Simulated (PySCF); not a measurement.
## A survey of ¹⁷O NMR shifts

Non-relativistic, isolated molecule, one computed conformer, averaged over atoms made equivalent by symmetry, fast rotation or ring inversion. Shielding tensors at PBE0/pcSseg-1 (GIAO); coordinates at the GFN2-xTB level; PySCF 2.14.0 with density-fitted response routines.

Shieldings were converted by a linear fit to measured shifts: ¹⁷O (scatter 10.7 ppm rms, 12.2 ppm with the 3 outliers that the fit left out vs liquid water, solution or neat liquid). A few per cent of atoms miss by over 2 rms, more outside the fitted compound classes.

**Question.** Give the ¹⁷O shifts of `CO[SiH2]OCC(=O)OC`, `C#Cc1pc(OC)cs1`, `CNC(=O)COC`.

**Answer.** 
```tsv
compound	environment	δ (ppm)
[CH3:1][O:2][SiH2:3][O:4][CH2:5][C:6](=[O:7])[O:8][CH3:9]	O7: ester carbonyl oxygen	350.2
[CH3:1][O:2][SiH2:3][O:4][CH2:5][C:6](=[O:7])[O:8][CH3:9]	O8: ester alkoxy oxygen	124.0
[CH3:1][O:2][SiH2:3][O:4][CH2:5][C:6](=[O:7])[O:8][CH3:9]	O4: oxygen bonded to C, Si	14.4
[CH3:1][O:2][SiH2:3][O:4][CH2:5][C:6](=[O:7])[O:8][CH3:9]	O2: oxygen bonded to C, Si	1.0
C#Cc1pc(OC)cs1	ether oxygen	72.0
[CH3:1][NH:2][C:3](=[O:4])[CH2:5][O:6][CH3:7]	O4: amide-type carbonyl oxygen	321.5
[CH3:1][NH:2][C:3](=[O:4])[CH2:5][O:6][CH3:7]	O6: ether oxygen	-21.2
```

**Question.** Match the shifts 152.5, 83.9, 34.3 ppm to `C[SiH2]O[Si@H](F)[SiH3]`, `CCS(C)(=O)=O`, `C#Cc1pcsc1OC`.

**Answer.** 152.5: CCS(C)(=O)=O (S=O oxygen); 83.9: C#Cc1pcsc1OC (ether oxygen); 34.3: C[SiH2]O[Si@H](F)[SiH3] (oxygen bonded to 2 Si).

In solution the two oxygens of a carboxylic acid give one averaged line by proton exchange, and hydrogen bonding shields acid and N–H amide carbonyl oxygens by tens of ppm; neither is in these numbers.

Time and hardware: 6 timed runs behind this (PBE0/pcSseg-1 NMR shielding; inputs of 14 to 19 atoms) needed 13 s to 2.8 min of wall time each (median 34 s), on one thread of various Arm Neoverse and Intel Xeon processors (where recorded). Some hosts were shared with other jobs.
